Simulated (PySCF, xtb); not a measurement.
B(Me)2(vinyl) (C4H9B), SMILES C(B(C)C)=C.

Geometry optimised at B3LYP-D3(BJ)/def2-SVP. Other conformers were not sampled.

Calculation: C-PCM-B3LYP/def2-SVP run with PySCF.

The values are the electrostatic part of the solvation free energy, E(continuum) − E(gas) at the gas-phase geometry, in a cavity of scaled van der Waals radii (PySCF's table); cavitation and dispersion terms are not included. In vacuum the orbital gap is 6.24 eV. The dipole moment in vacuum is 0.35 D.

Computed values in water (ε = 78.36), toluene (ε = 2.37), acetone (ε = 20.49):
```
solvent      ε  ΔG(elec) (kcal/mol)  dipole (D)  gap (eV)
-------  -----  -------------------  ----------  --------
water    78.36                 -1.0        0.46      6.26
toluene   2.37                 -0.6        0.41      6.25
acetone  20.49                 -1.0        0.46      6.26
```

For comparison, GFN2-xTB/ALPB(water) (xtb, at the GFN2-xTB geometry, all terms of that model) gives -0.5 kcal/mol.
